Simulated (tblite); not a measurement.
Species: C3H8O2S2Si.
SMILES with atom numbers: `[CH3:1][S:2][CH2:3][O:4][C:5](=[S:6])[O:7][SiH3:8]` (hydrogens: H9, H10, H11 on C1; H12, H13 on C3; H14, H15, H16 on Si8)

Computed with GFN2-xTB (tblite), gas phase: L-BFGS steps from a force-field or distance-geometry start until the largest atomic force falls under 0.01 eV/Å.

Step 0: E = -732.0215 eV
```
atom  x, y, z in Å  |  force x, y, z in eV/Å
C1     -2.2771    0.9181    0.7362   -0.363   0.328   0.511
S2     -2.5442   -0.3460   -0.5334    0.657  -0.110   0.164
C3     -1.0756   -1.3865   -0.1697    0.133   0.455  -0.084
O4      0.1238   -0.6210   -0.3618    0.722  -0.571   0.274
C5      1.3376   -1.1992   -0.1522    0.736   0.190  -0.151
S6      1.6269   -2.7529    0.3273   -0.526   1.187  -0.346
O7      2.3959   -0.3841   -0.3867   -1.617  -0.892   0.315
Si8     2.3597    1.1900   -0.8846   -0.186   0.900  -0.393
H9     -3.1208    1.6171    0.7153    0.139  -0.284  -0.153
H10    -2.2427    0.4683    1.7358    0.042  -0.026  -0.325
H11    -1.3705    1.4787    0.5399    0.123  -0.111  -0.101
H12    -1.1633   -1.7523    0.8575    0.196   0.060  -0.002
H13    -1.1086   -2.2213   -0.8645    0.041  -0.150  -0.092
H14     1.5695    2.0011    0.0659    0.102  -0.277  -0.115
H15     3.7320    1.7310   -0.9432   -0.278  -0.553   0.163
H16     1.7498    1.2678   -2.2303    0.079  -0.147   0.335
```

Step 1: E = -732.1185 eV
```
atom  x, y, z in Å  |  force x, y, z in eV/Å
C1     -2.2823    0.9228    0.7435    0.032   0.172   0.163
S2     -2.5348   -0.3475   -0.5310    0.525   0.015   0.133
C3     -1.0737   -1.3800   -0.1709    0.259   0.105  -0.041
O4      0.1341   -0.6291   -0.3579    0.295  -0.215   0.137
C5      1.3482   -1.1964   -0.1544    0.021   0.012  -0.080
S6      1.6194   -2.7359    0.3224   -0.362   0.427  -0.117
O7      2.3728   -0.3968   -0.3822   -0.630   0.255  -0.041
Si8     2.3571    1.2028   -0.8902   -0.214   0.263  -0.138
H9     -3.1188    1.6130    0.7131   -0.093  -0.085  -0.132
H10    -2.2421    0.4679    1.7312    0.030  -0.089  -0.085
H11    -1.3687    1.4771    0.5385    0.006  -0.134  -0.040
H12    -1.1605   -1.7514    0.8575    0.195   0.080  -0.060
H13    -1.1080   -2.2234   -0.8659    0.039   0.006   0.018
H14     1.5710    1.9971    0.0643    0.033  -0.186  -0.033
H15     3.7280    1.7231   -0.9409   -0.144  -0.498   0.154
H16     1.7509    1.2657   -2.2255    0.008  -0.128   0.163
```

Step 2: E = -732.1537 eV
```
atom  x, y, z in Å  |  force x, y, z in eV/Å
C1     -2.2826    0.9274    0.7484    0.098   0.027  -0.001
S2     -2.5216   -0.3475   -0.5277    0.366   0.092   0.053
C3     -1.0677   -1.3764   -0.1720    0.271  -0.079   0.025
O4      0.1425   -0.6354   -0.3542   -0.082   0.082   0.007
C5      1.3506   -1.1956   -0.1565   -0.240   0.058  -0.064
S6      1.6101   -2.7234    0.3189   -0.204  -0.138   0.049
O7      2.3547   -0.3937   -0.3822   -0.031   0.631  -0.164
Si8     2.3519    1.2110   -0.8943   -0.185   0.002  -0.004
H9     -3.1205    1.6104    0.7098   -0.147  -0.019  -0.112
H10    -2.2414    0.4659    1.7285    0.025  -0.096   0.046
H11    -1.3683    1.4739    0.5373    0.044  -0.055  -0.009
H12    -1.1557   -1.7495    0.8561    0.197   0.064  -0.052
H13    -1.1070   -2.2237   -0.8657    0.049   0.056   0.045
H14     1.5720    1.9923    0.0633   -0.044  -0.083   0.048
H15     3.7241    1.7107   -0.9371   -0.048  -0.445   0.142
H16     1.7513    1.2626   -2.2211   -0.069  -0.098  -0.011
```

**Question.** Estimate the geometry and energy of step 3. (The exact step hangs on the optimiser's Hessian estimate; all steps are aligned on step 2, rigid shifts and turns removed.)

**Answer.** E = -732.1771 eV, largest force 0.540 eV/Å
```
atom  x, y, z in Å  |  force x, y, z in eV/Å
C1     -2.2817    0.9307    0.7518    0.105  -0.048  -0.065
S2     -2.5069   -0.3459   -0.5248    0.202   0.112  -0.041
C3     -1.0593   -1.3754   -0.1722    0.182  -0.143   0.058
O4      0.1461   -0.6377   -0.3518   -0.258   0.271  -0.084
C5      1.3487   -1.1935   -0.1591   -0.161   0.106  -0.044
S6      1.6007   -2.7180    0.3176   -0.108  -0.291   0.088
O7      2.3424   -0.3819   -0.3847    0.162   0.498  -0.133
Si8     2.3455    1.2168   -0.8971   -0.137  -0.067   0.043
H9     -3.1238    1.6081    0.7057   -0.117  -0.017  -0.092
H10    -2.2404    0.4631    1.7274    0.017  -0.071   0.100
H11    -1.3668    1.4712    0.5364    0.069   0.017   0.025
H12    -1.1492   -1.7473    0.8545    0.197   0.023   0.008
H13    -1.1055   -2.2231   -0.8650    0.068   0.050   0.037
H14     1.5717    1.9879    0.0636   -0.114   0.014   0.114
H15     3.7208    1.6950   -0.9322    0.020  -0.390   0.129
H16     1.7502    1.2588   -2.2186   -0.128  -0.064  -0.142
```

The energy changes by -0.0234 eV. The first-order estimate −F·Δx gives -0.0306 eV and the mean of the old and new forces, exact on a quadratic surface, -0.0233 eV. The step makes an angle of 38° with the force vector and moves no atom by more than 0.017 Å.

What follows is the cost of the whole relaxation. Time: 1.0 s of wall time. Hardware: one thread of an Arm Neoverse N1, no GPU, shared host.
